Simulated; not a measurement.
Problem. All-electron calculation, scalar-relativistic Kohn-Sham, LDA (Slater exchange, VWN5 correlation), spin-unpolarised, spherical densities, finite nucleus; Fermi nuclear charge, rms radius of each element as measured or else 0.836 A^(1/3) + 0.57 fm. Program: a radial shooting solver on a logarithmic mesh with Libxc functionals. Response by self-consistent Sternheimer equations with the Hartree and adiabatic LDA kernel, the relativistic mass of each level held fixed and spin-orbit coupling left out. For heavy and open-shell atoms this level of theory can miss by tens of per cent. Estimate the static dipole polarisabilities of B2+ ([He] 2s1) and Ra+ ([Rn] 7s1) and the C6 coefficients of the three pairs.

Solution. alpha = 6.280 and 92.56 bohr^3; C6 = 8.003 (B2+-B2+), 88.96 (B2+-Ra+), 1029 (Ra+-Ra+) hartree bohr^6.

Run times: of two timed runs behind this, the shorter needed 0.12 s of wall time and the longer 1.2 s, on one thread (processor not recorded).
